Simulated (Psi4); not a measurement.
Input for Psi4:
```
memory 2 GB

molecule mol {
0 2
C     0.046773    0.704712   -0.204543
C     1.515152    0.668228   -0.062843
Cl   -0.860444   -0.685773    0.147169
H    -0.450456    1.441492   -0.808442
H     1.902369    1.683393    0.001158
H     1.804676    0.114343    0.829105
H     2.120468    0.059524   -1.133515
}

set {
  basis pcseg-1
  reference uhf
  stability_analysis check
  scf_type pk
}

energy('scf')
print_variables()
```

Question: What does this run give for the total energy, dipole moment?

Answer: 
```yaml
total_energy: -537.4341 Eh
dipole_moment: 1.72 D
```

These values belong to the state on which the SCF converged, which isn't shown to be the lowest.
